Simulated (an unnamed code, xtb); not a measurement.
Pulling on the Ga1–F4 bond in FGaH4O (SMILES O.[F][GaH2]) (multiplicity 1 held, fragments rigid). Energies count from the point at 1.816 Å.
Geometry at that point (charge 0, multiplicity 1):
```
atom    x (Å)    y (Å)    z (Å)
----  -------  -------  -------
Ga     0.3546  -0.4193  -0.0457
H      0.6278  -1.1926   1.2783
H      1.2666  -0.1870  -1.2956
F     -1.4140  -0.2832  -0.4327
O      0.0384   1.6280   0.6115
H     -0.9085   1.5997   0.3859
H      0.4416   2.3020   0.0500
```

U- levels take the lowest unrestricted solution at each point, which mixes spins at long bonds. Active spaces are followed from a long bond inwards. Left out are points that failed, MP2 points in a non-variational dive below the minimum, coupled-cluster points behind a sign of a changed root (a jump of the amplitudes, or a one-step jump against full CI or MRCI), small-basis points behind a change of solution, and semi-empirical points at long bonds. Levels need not reach the same state.

Correlated levels freeze the cores. Filled d and f shells under p-block atoms count as core.

Codes used: unnamed code (Gaussian orbitals); xtb for the GFN methods.  The GFN methods have no spin term and hold the electronic entropy of 300 K.

Energies in kJ/mol.

```
R (Å)  GFN2-xTB  U-SCS-MP2/cc-pVDZ  U-CCSD/cc-pVDZ  FIC-MRCISD+Q on CASSCF(6,4)/cc-pVDZ
-----  --------  -----------------  --------------  -----------------------------------
1.452       115                286               ?                                  283
1.634        13                 51              50                                   50
1.816         0                  0               0                                    0
1.997        18                 26              27                                   27
2.179        51                 82              83                                   83
2.451       118                181             182                                  181
2.723       193                276             276                                  274
3.177       310                502             412                                  406
3.631       395                559               ?                                  504
4.176       458                575               ?                                  548
4.902  left out                580             558                                  560
5.810  left out                581             560                                  562
```

Question: Complete the blanks.

Answer: 
- 4.176, U-CCSD/cc-pVDZ: 549
- 3.631, U-CCSD/cc-pVDZ: 506
- 1.452, U-CCSD/cc-pVDZ: 284

Doubts at one or more of the structures used: a spin-contaminated determinant (U-SCS-MP2/cc-pVDZ, U-CCSD/cc-pVDZ); T1 above 0.05 (U-CCSD/cc-pVDZ); the program's own flag: other amplitudes (U-CCSD/cc-pVDZ); active orbitals that take no part (FIC-MRCISD+Q on CASSCF(6,4)/cc-pVDZ).

The unnamed code is a quantum-chemistry and plane-wave program.
